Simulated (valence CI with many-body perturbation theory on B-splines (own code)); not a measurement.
# Questions on Ds XCVII

Method: configuration interaction combined with many-body perturbation theory (CI+MBPT): four valence electrons over a frozen Dirac-Fock core [Ne], a basis of 11 s, 11 p, 9 d, 7 f, 5 g, 2 h, 1 i functions for each j, with the one-electron correlation potential Σ1, the two-electron term Σ2, the three-electron term Σ3, Breit, model QED; selected CI, second order for the rest (own B-spline code, finite nucleus).

No measured spectrum was set against this ion. As an estimate, large intervals hold to a few tenths of a per cent, small ones and those within an open d or f shell to about a per cent.

Levels are named by their leading jj configuration (3d3/2^4 stands for four electrons in 3d with j = 3/2), which in mixed levels can hold well under half, so a name can repeat and another be missing.

Rates and lifetimes use the calculated energies. Strong lines usually hold to 10 to 20 %, long lifetimes can be off by a factor of two.

Q: What is the ground level?

A: (3s^2 3p1/2^2) J=0, composition 67 % 3s2 3p2 3P + 33 % 3s2 3p2 1S.

Q: Where does the other parity begin?

A: At (3s 3p1/2^2 3p3/2) J=2, 221.56 Ry.

Q: What are the static dipole polarisabilities of the lowest levels?

A: (3s^2 3p1/2^2) J=0 0.000167 bohr³, of which the core gives 6.79e-06.

Q: Name the longest-lived excited levels whose lifetime is computed, and their main decay.

A: (3s^2 3p1/2 3p3/2) J=2 at 198.56 Ry lives 76.3 ps, mostly by E2 to (3s^2 3p1/2^2) J=0; (3s^2 3p1/2 3d3/2) J=2 at 224.42 Ry lives 30.4 ps, mostly by E1 to (3s^2 3p1/2 3p3/2) J=2.

Q: What is the ionisation energy?

A: 18379 eV; NIST lists 18400 ± 400 eV (theoretical).

Q: How well does LS coupling describe the low levels?

A: Among the lowest 20 levels the leading LS term, summed over configurations, holds 58 % on average. For single configurations the figures are 53 % in LS and 91 % in jj coupling. Terms mix most in the J = 2 level at 289.77 Ry, where the leading one holds 27 %.

Time and hardware: the run behind this took 5 min of wall time on one thread of AMD EPYC 7R43 (Zen 3). The host was shared, so the time is rough.
